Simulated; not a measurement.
Results of a calculation; reference values are marked as such.
Q: Cm4+, 92 electrons, occupied as [Rn] 5f6 (the NIST ground configuration). Level of theory: scalar-relativistic Kohn-Sham, BLYP, spin-unpolarised, spherical densities, finite nucleus; Fermi nuclear charge, rms radius 5.8153 fm (a radial shooting solver on a logarithmic mesh with Libxc functionals). Some entries of the table are withheld. Estimate them.

orbital  occ.  eigenvalue (hartree)  <r> (bohr)  <1/r> (bohr^-1)
1s          2             -4731.608     0.01280            132.6
2s          2             -900.8415     0.05371            31.29
2p          6             -737.5420     0.05064            25.51
3s          2             -231.8089         (1)            11.49
3p          6             -186.9191      0.1439            9.880
3d         10             -150.3800      0.1312            9.118
4s          2             -61.73965      0.2989            5.030
4p          6             -47.09461      0.3238            4.376
4d         10             -33.20079      0.3351            3.952
4f         14             -18.79913      0.3274              (2)
5s          2             -15.23157      0.6129            2.304
5p          6             -10.59504      0.6914            1.977
5d         10                   (3)      0.8018              (4)
6s          2              -3.47414       1.322            1.002
6p          6              -2.31705       1.606           0.8054
5f          6              -1.68685       1.148            1.143
6d          0              -1.25999       2.223           0.5676
7s          0              -1.20316       2.878           0.4425
7p          0              -0.91158       3.460           0.3681

A: 
(1) 3s <r> (bohr): 0.1387
(2) 4f <1/r> (bohr^-1): 3.613
(3) 5d eigenvalue (hartree): -5.93686
(4) 5d <1/r> (bohr^-1): 1.657

Timing: the run behind this took 0.21 s (wall time) on one thread (processor not recorded).
